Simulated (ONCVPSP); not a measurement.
## Cutoff test, francium (Fr), ONCV

```json
{
  "Element": "francium (Fr)",
  "Generator": "ONCVPSP 4.0.1",
  "Type": "optimised norm-conserving Vanderbilt (ONCV)",
  "Functional": "PW91",
  "Relativity": "fully relativistic",
  "Frozen core": "[Xe] 4f14 5d10",
  "Valence charge": "9",
  "Reference configuration": "6s2 6p6 7s1",
  "Partial waves": "6s+7s: rc 2.30 bohr, ncon 4, nbas 7, qcut 4.1 1/bohr, 2 projectors; 6p: rc 3.35 bohr, ncon 4, nbas 8, qcut 3.7 1/bohr, 2 projectors, debl 1.4 Ha; d scattering state at 0.05 Ha: rc 2.60 bohr, ncon 4, nbas 8, qcut 3.5 1/bohr, 2 projectors, debl 3 Ha",
  "Local potential": "polynomial inside 2.25 bohr (lpopt 5, dvloc0 1 Ha)",
  "Core correction": "Teter function, fcfact 5, rcfact 1.05"
}
```

Open shells are filled in proportion to 2j + 1.

**Question.** For each optimised wave give the share of its norm inside rc, the residual kinetic energy above qcut (Ha) and the cutoffs (Ha) for errors of 10, 1, 0.1 and 0.01 mHa per electron.

**Answer.**

| wave | norm inside rc | residual KE | 10 mHa | 1 mHa | 0.1 mHa | 0.01 mHa |
| --- | --- | --- | --- | --- | --- | --- |
| 6s | 0.835 | 4.3e-04 | 5.8 | 7.7 | 18.9 | 24.5 |
| 7s | 0.035 | 1.0e-04 | 3.6 | 6.5 | 8.8 | 16.6 |
| 6p j=3/2 | 0.884 | 1.1e-06 | 2.1 | 2.8 | 3.8 | 5.3 |
| p projector 2 j=3/2 | 0.274 | 7.8e-05 | 2.5 | 3.1 | 6.7 | 20.5 |
| 6p j=1/2 | 0.948 | 9.3e-08 | 3.0 | 4.0 | 4.9 | 5.6 |
| p projector 2 j=1/2 | 0.311 | 3.3e-05 | 3.0 | 4.0 | 5.4 | 15.9 |
| d projector 1 j=5/2 | 0.182 | 9.3e-06 | 1.7 | 2.6 | 3.6 | 6.0 |
| d projector 2 j=5/2 | 0.126 | 8.1e-03 | 5.9 | 9.0 | 21.8 | 40.1 |
| d projector 1 j=3/2 | 0.205 | 1.9e-05 | 1.9 | 2.8 | 3.9 | 7.5 |
| d projector 2 j=3/2 | 0.130 | 7.4e-03 | 5.8 | 8.9 | 23.1 | 37.5 |

The occupied waves need 7.7 Ha and 19 Ha for 1 and 0.1 mHa.

Timing: the ONCVPSP run behind this took 7.1 s (wall time) on one thread (processor not recorded).
